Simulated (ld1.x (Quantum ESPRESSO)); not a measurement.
# Scattering properties, ultrasoft potential for Al (Z = 13)

| Quantity | Value |
| --- | --- |
| Element | aluminium (Al) |
| Generator | ld1.x (Quantum ESPRESSO) 7.5 |
| Type | ultrasoft |
| Functional | LDA (PZ) |
| Relativity | non-relativistic |
| Frozen core | [Ne] |
| Valence charge | 3 |
| Reference configuration | 3s1.5 3p1.5 |
| Partial waves | 3s (bound): rcut 1.60, rcutus 1.70 bohr; 3s channel at 1.55 Ry: rcut 1.60, rcutus 1.70 bohr; 3p (bound): rcut 2.00, rcutus 2.60 bohr; 3p channel at 0.15 Ry: rcut 2.00, rcutus 2.60 bohr; 3d channel at -0.05 Ry: rcut 2.15, rcutus 2.50 bohr; 3d channel at 1.9 Ry: rcut 2.15, rcutus 2.50 bohr |
| Local potential | all-electron potential smoothed inside 1.65 bohr (lloc = -2) |
| Core correction | none |
| Augmentation charge | PSQ, radius 1.20 bohr |

The phase is arctan(r·u′/u) with u = r·R(r), unwrapped; energies in Ry, scanned from -3 to 5 Ry. A pole is an energy at which the radial function vanishes at the test radius. The pseudo phase is shifted by a multiple of π to meet the all-electron one at the reference energy, and phase errors are pseudo minus all-electron; the curves can meet again beyond the range given. Levels narrower than the energy grid can be missing from the lists of poles.

Q: For each channel, where are the poles, and over which energies does the pseudopotential scatter like the atom?

A:

```json
{"channel": "s", "radius (bohr)": "2.83", "reference energy (Ry)": "-0.61", "poles, all-electron": "0.30", "poles, pseudo": "0.30, 4.93", "unbroken range about the reference energy with phases within 0.05 rad": "below 4.6", "phase error 1 Ry above the reference energy (rad)": "-0.000"}
{"channel": "p", "radius (bohr)": "2.83", "reference energy (Ry)": "-0.23", "poles, all-electron": "1.03", "poles, pseudo": "1.03", "unbroken range about the reference energy with phases within 0.05 rad": "below 2.9", "phase error 1 Ry above the reference energy (rad)": "-0.000"}
{"channel": "d", "radius (bohr)": "2.83", "reference energy (Ry)": "-0.05", "poles, all-electron": "1.85", "poles, pseudo": "1.85", "unbroken range about the reference energy with phases within 0.05 rad": "below 3.5", "phase error 1 Ry above the reference energy (rad)": "+0.001"}
```

Phases in the p channel:

```
E (Ry)  all-electron  pseudo
 -3.00         1.346   1.346
 -2.76         1.334   1.333
 -2.52         1.319   1.319
 -2.28         1.302   1.302
 -2.04         1.282   1.281
 -1.80         1.255   1.255
 -1.56         1.220   1.220
 -1.32         1.171   1.171
 -1.08         1.099   1.099
 -0.84         0.980   0.980
 -0.60         0.751   0.751
 -0.36         0.242   0.242
 -0.12        -0.574  -0.574
  0.12        -1.087  -1.087
  0.36        -1.320  -1.320
  0.60        -1.445  -1.445
  0.84        -1.524  -1.524
  1.08        -1.581  -1.582
  1.32        -1.628  -1.629
  1.56        -1.671  -1.671
  1.80        -1.712  -1.714
  2.04        -1.757  -1.760
  2.28        -1.811  -1.817
  2.52        -1.881  -1.892
  2.76        -1.983  -2.008
  3.00        -2.152  -2.215
  3.24        -2.479  -2.651
  3.48        -3.104  -3.424
  3.72        -3.775  -4.008
  3.96        -4.143  -4.281
  4.20        -4.327  -4.421
  4.44        -4.434  -4.505
  4.68        -4.502  -4.562
  4.92        -4.551  -4.604
```

The run behind this needed 0.69 s (wall time) on one thread (processor not recorded).
